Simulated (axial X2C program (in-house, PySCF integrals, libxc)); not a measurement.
# Potential curves of McO, 2c

Computed with an in-house all-electron X2C program for linear molecules (integrals from PySCF). Two-component (2c) means X2C with spin–orbit coupling and atomic mean-field two-electron Coulomb and Gaunt terms. Basis: Mc dyall-cv3z [14s16p11d8f1g], O dyall-av3z [7s6p3d2f] (cores contracted in-house); Gaussian nuclei, density fitting, unrestricted open shells. Masses: Mc 290 u (mass number), O 15.995 u.

State: Ω = 1/2 (⟨Sz⟩ = -0.31, ⟨Lz⟩ = 0.81 at HF). Energies in cm⁻¹ from the fragments at the same level (Mc + O). Fits are polynomials in 1 − R0/R over 0.85 to 1.23 times the lowest point R0.

```
 R (Å)     HF    PBE0
1.8464  13777   -8199
1.9275   7225  -13078
1.9897   3592  -15478
2.0812    -78  -17564
2.1498  -1820  -18384
2.2184  -2904  -18810
2.2870  -3476  -18941
2.3670  -3651  -18782
2.4471  -3434  -18345
2.5500  -2752  -17472
2.6758  -1532  -16091
2.8587    596  -13791
```

Occupations by symmetry block were frozen at the best pattern of an incomplete PBE0 search. De is counted from the lowest determinant-based energies of the atoms at the same level, without counterpoise correction. Density functionals use the spin component along the axis (collinear). In 2c an atomic determinant is not the ground J level, so De misses part of the atomic spin–orbit lowering. This holds for PBE0. Other states lie close and PBE0, whose exact exchange favours high spin, may order them wrongly; the determinant shown need not be the ground state. The nearest other 2c determinant of the search, Ω = 3/2, lies 0.38 eV up at the distance of the search. Without a current term, density functionals place determinants with orbital angular momentum somewhat too high. The determinant is spin-polarised beyond a pure state at some levels (its spin-free form has ⟨S²⟩ too high), which makes Re and μ there less reliable.

Question: Fit the HF curve near its minimum: give the equilibrium distance, the harmonic wavenumber and the well depth.

Answer: At HF, 2c: Re = 2.359 Å, ωe ≈ 374 cm⁻¹, De = 0.45 eV to Mc + O; Be follows as 0.2 cm⁻¹.

Question: What are Re, ωe and De at the PBE0 level?

Answer: At PBE0, 2c: Re = 2.287 Å, ωe ≈ 342 cm⁻¹, De = 2.35 eV to Mc + O; Be follows as 0.213 cm⁻¹.

Cost: of two timed runs behind this (inputs of 2 atoms), the shorter took 21 s of wall time and the longer 22 s, on one thread of Intel Xeon at 2.3 GHz. The hosts were shared with other jobs, which can slow a run.
